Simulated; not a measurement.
## Strength of the Al–H bond: AlH2Br → AlHBr + H

Species: AlH2Br `[AlH2][Br]`, singlet; AlHBr `[AlH][Br]`, doublet; H atom, doublet. 

Shapes, held fixed at every level: PBE0-D4/def2-TZVP. Programs: an electronic-structure code. The zero-point and thermal change to 298 K, harmonic and unscaled (PBE0-D4/def2-TZVP), is -15.1 kJ/mol.

```csv
level,kind,ΔH(298 K) (kJ/mol),less CCSD(T)/def2-TZVPP,core time (sum over the molecules)
HF/def2-SVP,Hartree–Fock,+270.5,-76.1,–
B3LYP-D4/def2-TZVPP,global hybrid,+342.2,-4.4,8.1 s
r2SCAN0-D4/def2-TZVPP,global hybrid,+332.0,-14.6,14 s
wB97X-V/def2-TZVPP,range-separated hybrid,+352.0,+5.4,22 s
B2PLYP/def2-TZVPP,double hybrid,+342.4,-4.2,10 s
MP2/def2-TZVPP,perturbation theory,+334.4,-12.2,–
CCSD(T)/def2-TZVPP,coupled cluster or CI,+346.6,0.0,30 s
```

The highest level, CCSD(T)/def2-TZVPP, gives ΔH(298 K) = +346.6 kJ/mol; the levels span +270.5 to +352.0. The column of differences is taken from that level and isn't an error. Hartree–Fock misses the correlation of the pair that is broken and comes out low. No measured value is set beside it here. Open shells run unrestricted unless RO is named. Relativity is left out for Br unless named. Correlated rows may include outer-core shells of Br, which these sets cover unevenly. Core time is wall time times threads, on shared x86 and Arm servers, and rough.

Time and hardware: 21 timed runs behind this (inputs of 3 to 11 atoms) took 2.1 s to 7 min of wall time each (median 6 s), on 2 to 4 threads of AMD EPYC 7R13 or Intel Xeon Platinum 8488C (where recorded). Some hosts were shared with other jobs. The program was a development build.
